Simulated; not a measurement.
Compare A (`C[N](C)[GaH2]`) with its isomer B (`C[CH2][GaH][NH2]`).

Isolated molecules relaxed with PBE0-D4/def2-TZVP; ΔE leaves out vibrations. CCSD(T)/CBS adds triple-zeta CCSD(T) − MP2 to the extrapolated MP2 energy (def2 sets, frozen cores). DFT in def2-TZVPP. B3LYP here is the variant with VWN-RPA as its local correlation; programs differ in this. For Ga outer-core shells are correlated without core-valence functions, which leaves a few kJ/mol of doubt a bond. Scalar relativity is left out up to krypton. One conformer a species, not always the lowest.

Task: Which is lower in electronic energy at CCSD(T)/CBS, and by how much? (Estimate.)

Result: Computed: B, by 91.2 kJ/mol.

Task: Give E(B) − E(A) in kJ/mol with PBE0-D4, CCSD(T)/def2-SVP, PBE-D4, B3LYP, CCSD(T)/def2-TZVPP, B3LYP-D4, B2PLYP. (Estimate.)

Result: the program gave: PBE0-D4 -81.9, CCSD(T)/def2-SVP -59.3, PBE-D4 -78.0, B3LYP -80.6, CCSD(T)/def2-TZVPP -83.3, B3LYP-D4 -78.0, B2PLYP -82.7. None reverses the order clearly.

Task: Does the order hold for the free energy at 298.15 K (harmonic terms from PBE0-D4)? (Best estimate.)

Result: The calculation gave: Yes: G(B) − G(A) = -92.6 kJ/mol, for one conformer each.

Largest T1 diagnostic: 0.015.

Leaving LDA and LC-ωPBE aside and taking each functional with its dispersion term where it has one, the values, not all of them listed here, spread over 12.7 kJ/mol, from PBE-QIDH to B97M-V. LDA lies +9.5 kJ/mol from PBE without D4. At CCSD(T), def2-SVP lies +31.9 kJ/mol from the extrapolated value and def2-TZVPP +7.9 kJ/mol.

Wall-clock times of runs on species here (12 atoms): PBE-D4/def2-TZVPP single point (2 runs), 2.6 to 3.1 s each; PBE0-D4/def2-TZVPP single point (2 runs), 3.2 s each; B3LYP-D4/def2-TZVPP single point (2 runs), 4.9 s each; B97M-V/def2-TZVPP single point (2 runs), 9 to 11 s each; PBE0-D4/def2-TZVP relaxation (2 runs), 23 to 25 s each; CCSD(T)/def2-TZVPP single point (2 runs), 3.2 min each. They ran on 4 threads of Arm Neoverse V1. The hosts were shared, so the times are rough. The program was a development build.
